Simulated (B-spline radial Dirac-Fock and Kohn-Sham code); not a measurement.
## EELS cross sections of the Cd L2 (2p1/2) edge

System: neutral cadmium in the configuration [Kr] 4d10 5s2. These are calculated numbers from a B-spline atomic structure program; the model is the first Born approximation with generalised oscillator strengths from a Dirac-Hartree-Slater potential (longitudinal and transverse terms; continuum final states only, so no white lines or fine structure). The edge is taken at 3727.0 eV (tabulated value).

Edge shape dσ/dE in barn per eV:

```csv
E − edge (eV),"60 kV, 20 mrad","100 kV, 20 mrad","120 kV, 5 mrad"
1,0.0267,0.0398,0.00412
3,0.0341,0.0509,0.00527
6,0.0427,0.0638,0.00662
10,0.0508,0.0760,0.00789
15,0.0570,0.0854,0.00886
20,0.0603,0.0903,0.00936
30,0.0621,0.0930,0.00963
40,0.0615,0.0922,0.00953
50,0.0606,0.0908,0.00937
65,0.0595,0.0893,0.00919
80,0.0586,0.0880,0.00905
100,0.0573,0.0862,0.00883
125,0.0553,0.0833,0.00851
150,0.0534,0.0805,0.00820
200,0.0501,0.0758,0.00767
250,0.0469,0.0713,0.00716
300,0.0440,0.0670,0.00669
```

For the first setting the maximum lies 30 eV above the edge. The intensity 300 eV above the edge is 71 % of the maximum.
